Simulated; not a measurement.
Consider the substitution at a C–Mg bond: `C[CH2][Mg][CH3]` + `C[O][GaH][OH]` → `C[O][GaH][O]C` + `C[CH2][MgH]`.

Program: an electronic-structure code. Geometries: PBE0-D4/def2-TZVP. ΔE: electronic, gas phase. CCSD(T)/CBS is the MP2 limit (def2-TZVPP, def2-QZVPP) plus CCSD(T) − MP2 in def2-TZVPP, frozen cores. For Ga, Mg outer-core shells are correlated without core-valence functions, which leaves a few kJ/mol of doubt a bond. Scalar relativity is left out up to krypton. One conformer a species, not always the lowest.

```csv
species,HF/def2-SVP energy (Eh)
`C[CH2][Mg][CH3]`,-317.68002
`C[O][GaH][OH]`,-2113.39341
`C[O][GaH][O]C`,-2152.38440
`C[CH2][MgH]`,-278.66848
```

Task: Work out ΔE.

Result: ΔE = (-2152.38440) + (-278.66848) − (-317.68002) − (-2113.39341) = 0.02055 Eh = +54.0 kJ/mol. CCSD(T)/CBS gives +97.6 kJ/mol.

Largest T1 diagnostic among the species: 0.015.

In def2-TZVPP, CCSD(T) changes the Hartree–Fock value by +19.7 kJ/mol (the triples alone add +1.6 kJ/mol) and MP2 changes it by +29.2 kJ/mol. Leaving LDA and LC-ωPBE aside and taking each functional with its dispersion term where it has one, the values, not all of them listed here, spread over 20.6 kJ/mol, from B97M-V to PBE-QIDH. LDA lies −5.1 kJ/mol from PBE without D4. The D4 term adds −4.9 kJ/mol with B3LYP and −2.7 kJ/mol with PBE0; it sums over pairs of atoms, weighted by their polarisabilities, and B3LYP, whose exchange is more repulsive, gets the larger term.

B3LYP here is the variant with VWN-RPA as its local correlation; programs differ in this.

Wall-clock times of runs on species here (9 to 12 atoms): PBE0-D4/def2-TZVPP single point (4 runs), 2 to 3.8 s each on 2 to 4 threads; PBE0-D4/def2-TZVP vibrational analysis (4 runs), 59 s to 3.3 min each on 2 to 4 threads, plus one NVIDIA H100 GPU for one of the runs. They ran on AMD EPYC 7R13 or Arm Neoverse V2. The hosts and some GPUs were shared, so the times are rough. The program was a development build.
